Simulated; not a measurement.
Reaction (cleavage of the Si–Ge bond): `C[S][GeH2][SiH3]` + `O[SiH](O)Br` → `O[SiH](Br)O[SiH3]` + `C[S][GeH3]`

Calculated with an electronic-structure code (gas phase, PBE0-D4/def2-TZVP geometries, no zero-point term in ΔE). CBS: MP2 limit from def2 TZ/QZ plus the TZ coupled-cluster correction, frozen cores. Functionals use def2-TZVPP. B3LYP here is the variant with VWN-RPA as its local correlation; programs differ in this. For Br, Ge outer-core shells are correlated without core-valence functions, which leaves a few kJ/mol of doubt a bond. Scalar relativity is left out up to krypton. Each species was taken in one conformer, which may not be the lowest.

`C[S][GeH2][SiH3]`:

Z-matrix (Å, degrees):
```
C
S 1 1.813
H 1 1.090 2 111.7
H 1 1.090 2 106.6 3 -118.5
H 1 1.090 2 111.2 3 123.1
Ge 2 2.222 1 99.5 3 -61.9
Si 6 2.384 2 109.9 1 66.9
H 6 1.544 2 108.7 1 -55.3
H 6 1.537 2 105.4 1 -172.4
H 7 1.485 6 109.4 2 66.2
H 7 1.488 6 110.9 2 -173.1
H 7 1.487 6 109.6 2 -53.3
```

`O[SiH](O)Br`:

```xyz
7

O     0.799   -0.695    1.188
Si   -0.027    0.313    0.222
O    -1.224   -0.498   -0.530
Br    1.273    1.202   -1.357
H     1.151   -1.504    0.812
H    -0.505    1.405    1.081
H    -1.466   -0.223   -1.416
```

`O[SiH](Br)O[SiH3]`:

Cartesian coordinates in Å:
```
O -1.330 0.006 -2.090
Si -1.262 -0.052 -0.470
Br -1.275 -2.173 0.212
O 0.074 0.639 0.120
Si 1.441 0.413 1.007
H -0.733 -0.541 -2.604
H -2.461 0.632 0.029
H 2.339 -0.546 0.315
H 1.098 -0.107 2.353
H 2.110 1.729 1.127
```

`C[S][GeH3]`:

```xyz
9

C     0.806    0.500    1.229
S     1.241    0.167   -0.499
Ge   -0.736   -0.487   -1.243
H     0.053    1.285    1.305
H     1.717    0.839    1.722
H     0.452   -0.402    1.730
H    -0.558   -0.817   -2.729
H    -1.767    0.642   -1.054
H    -1.207   -1.727   -0.461
```

(1) Is it downhill or uphill in electronic energy at CCSD(T)/CBS, and by how much? (Estimate.)

(2) What do these levels give: PBE0-D4, B2PLYP, PBE, r2SCAN, B3LYP, HF/def2-TZVPP, SCS-MP2/def2-TZVPP, CCSD/def2-TZVPP, CCSD(T)/def2-TZVPP, SCS-MP2/def2-QZVPP, HF/CBS(def2), MP2/CBS(def2)? (Best estimate.)

Largest T1 diagnostic among the species: 0.011.

Results:

(1) The calculation gave: Downhill: ΔE = -84.3 kJ/mol.

(2) The program gave: PBE0-D4 -68.9, B2PLYP -88.2, PBE -60.7, r2SCAN -78.4, B3LYP -84.6, HF/def2-TZVPP -112.5, SCS-MP2/def2-TZVPP -94.9, CCSD/def2-TZVPP -88.7, CCSD(T)/def2-TZVPP -85.0, SCS-MP2/def2-QZVPP -95.8, HF/CBS(def2) -116.2, MP2/CBS(def2) -88.1 kJ/mol.

In def2-TZVPP, CCSD(T) changes the Hartree–Fock value by +27.6 kJ/mol (the triples alone add +3.7 kJ/mol) and MP2 changes it by +23.7 kJ/mol. From PBE to PBE0 (25 % exact exchange), in def2-TZVPP and without D4, ΔE moves by −8.5 kJ/mol.

Wall times of runs on species here (7 to 12 atoms): PBE0-D4/def2-TZVPP single point (4 runs), 2 to 4.4 s each; MP2/def2-QZVPP single point (4 runs), 14 to 37 s each; PBE0-D4/def2-TZVP relaxation (4 runs), 13 s to 4.5 min each; CCSD(T)/def2-TZVPP single point (4 runs), 30 s to 3.7 min each; PBE0-D4/def2-TZVP vibrational analysis (3 runs), 69 s to 3 min each. They ran on 2 to 4 threads of AMD EPYC 7B13 or Intel Xeon at 2.8 GHz (where recorded). Some hosts were shared, and the program was a development build.
